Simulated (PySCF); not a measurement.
Intended: silene (CH4Si), singlet, geometry from GFN2-xTB, CASSCF(6,5)/cc-pVDZ run with PySCF.

Here is a job for PySCF.
```python
from pyscf import gto, scf, mcscf
import numpy

mol = gto.Mole()
mol.atom = '''
    C    -1.183269   -0.071574   -0.029274
    Si    0.560544    0.033906    0.013868
    H    -1.815263    0.798827   -0.079366
    H    -1.707506   -1.011913   -0.007787
    H     1.458619   -1.113093    0.081642
    H     1.316150    1.280934   -0.012994
'''
mol.basis = 'cc-pvdz'
mol.charge = 0
mol.spin = 0
mol.verbose = 4
mol.build()

mf = scf.RHF(mol)
mf.kernel()
mc = mcscf.CASSCF(mf, 6, 5)
mc.fix_spin_(ss=0.0)
mc.kernel()
occ = numpy.linalg.eigvalsh(mc.fcisolver.make_rdm1(mc.ci, mc.ncas, mc.nelecas))[::-1]
ss = mc.fcisolver.spin_square(mc.ci, mc.ncas, mc.nelecas)[0]
print('natural occupations', occ.round(4), ' <S^2>', round(ss, 4))
```

Output, abridged:

```
******** <class 'pyscf.scf.hf.RHF'> ********
method = RHF
initial guess = minao
damping factor = 0
level_shift factor = 0
DIIS = <class 'pyscf.scf.diis.CDIIS'>
diis_start_cycle = 1
diis_space = 8
diis_damp = 0
SCF conv_tol = 1e-09
SCF conv_tol_grad = None
SCF max_cycles = 50
direct_scf = True
direct_scf_tol = 1e-13
Set gradient conv threshold to 3.16228e-05
Initial guess from minao.
init E= -328.966555005502
  HOMO = -0.215466063207012  LUMO = 0.00323447415593936  gap/eV = 5.95114
cycle= 1 E= -329.029070767165  delta_E= -0.0625  |g|= 0.236  |ddm|= 1.84
  HOMO = -0.306083273025092  LUMO = 0.0687242573780162  gap/eV = 10.19903
cycle= 2 E= -329.052477967034  delta_E= -0.0234  |g|= 0.0901  |ddm|= 0.279
  HOMO = -0.315847056810235  LUMO = 0.076867678090581  gap/eV = 10.68631
cycle= 3 E= -329.055279806411  delta_E= -0.0028  |g|= 0.0426  |ddm|= 0.107
  HOMO = -0.305551349518016  LUMO = 0.0839474535433138  gap/eV = 10.59880
cycle= 4 E= -329.056008789349  delta_E= -0.000729  |g|= 0.0067  |ddm|= 0.0449
  HOMO = -0.307024124507511  LUMO = 0.0826352192915043  gap/eV = 10.60317
cycle= 5 E= -329.056040668261  delta_E= -3.19e-05  |g|= 0.00301  |ddm|= 0.0102
  HOMO = -0.306728709699626  LUMO = 0.082981258788033  gap/eV = 10.60455
cycle= 6 E= -329.056049477394  delta_E= -8.81e-06  |g|= 0.00124  |ddm|= 0.00625
  HOMO = -0.306753040534179  LUMO = 0.0830397183979077  gap/eV = 10.60680
cycle= 7 E= -329.056051357553  delta_E= -1.88e-06  |g|= 0.000202  |ddm|= 0.00391
  HOMO = -0.306712738547294  LUMO = 0.0830524643082313  gap/eV = 10.60605
cycle= 8 E= -329.056051414852  delta_E= -5.73e-08  |g|= 2.47e-05  |ddm|= 0.000795
  HOMO = -0.306713010175286  LUMO = 0.0830483895847975  gap/eV = 10.60595
cycle= 9 E= -329.056051415471  delta_E= -6.19e-10  |g|= 3.39e-06  |ddm|= 8.22e-05
  HOMO = -0.306712725547518  LUMO = 0.0830485279552682  gap/eV = 10.60594
Extra cycle  E= -329.056051415481  delta_E= -1.03e-11  |g|= 1.25e-06  |ddm|= 6.42e-06
converged SCF energy = -329.056051415481
Traceback (most recent call last):
  File "input.py", line 23, in <module>
  File "site-packages/pyscf/mcscf/mc1step.py", line 870, in kernel
  File "site-packages/pyscf/mcscf/casci.py", line 875, in check_sanity
  File "site-packages/pyscf/mcscf/casci.py", line 825, in ncore
AssertionError
```

Task: Diagnose this run.

Result: The numbers of orbitals and electrons are swapped; PySCF takes orbitals first. The run stops with an error: `AssertionError`. Mend: CASSCF(mf, 5, 6).
```diff
 mf.kernel()
-mc = mcscf.CASSCF(mf, 6, 5)
+mc = mcscf.CASSCF(mf, 5, 6)
 mc.fix_spin_(ss=0.0)
```
The mended run converges to -329.10947 Eh.
